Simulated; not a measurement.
`FC(F)(F)B(Cl)Cl` and `FC(F)(F)[O][GeH2][Cl]` differ in one atom or group.

PBE0-D4/def2-TZVP geometries, multiplicity 1. Each molecule was computed in one conformer, which needn't be the lowest.

Scalar relativity is left out up to krypton.

```tsv
property	`FC(F)(F)B(Cl)Cl`
size of the dipole moment (B3LYP/def2-TZVPP) / D	1.58
HOMO energy (PBE/def2-TZVPP) / eV	-8.17
LUMO energy (PBE/def2-TZVPP) / eV	-3.32
HOMO energy (ωB97M-V/def2-TZVPP) / eV	-12.01
LUMO energy (B3LYP/def2-TZVPP) / eV	-2.61
HOMO–LUMO gap (PBE0/def2-TZVPP) / eV	7.31
```

(1) Give the same properties after the change, and the shifts. (Estimate.)

## Answers

(1) The calculation gave: 
| property | `FC(F)(F)[O][GeH2][Cl]` | shift |
| --- | --- | --- |
| size of the dipole moment (B3LYP/def2-TZVPP) / D | 3.01 | 1.43 |
| HOMO energy (PBE/def2-TZVPP) / eV | -7.98 | 0.19 |
| LUMO energy (PBE/def2-TZVPP) / eV | -1.50 | 1.82 |
| HOMO energy (ωB97M-V/def2-TZVPP) / eV | -11.67 | 0.34 |
| LUMO energy (B3LYP/def2-TZVPP) / eV | -0.85 | 1.76 |
| HOMO–LUMO gap (PBE0/def2-TZVPP) / eV | 8.89 | 1.58 |

With PBE0 the HOMO rises by 0.32 eV and the LUMO rises by 1.91 eV, so the gap widens by about 1.59 eV. PBE moves the HOMO by 0.19 eV and ωB97M-V by 0.34 eV. Dipoles are sizes alone; their direction can turn.

B3LYP here is the variant with VWN-RPA as its local correlation; programs differ in this.

Positive LUMOs are unbound, so they and the gaps depend on the basis.

Wall times of runs on species here (7 to 9 atoms): PBE0-D4/def2-TZVPP single point (2 runs), 1.9 to 3.7 s each on 2 to 4 threads, plus one NVIDIA H100 GPU for one of the runs; PBE0-D4/def2-TZVP vibrational analysis, 2.5 min on 4 threads. They ran on AMD EPYC 7R13 or Arm Neoverse V1. The hosts and some GPUs were shared, and the program was a development build.
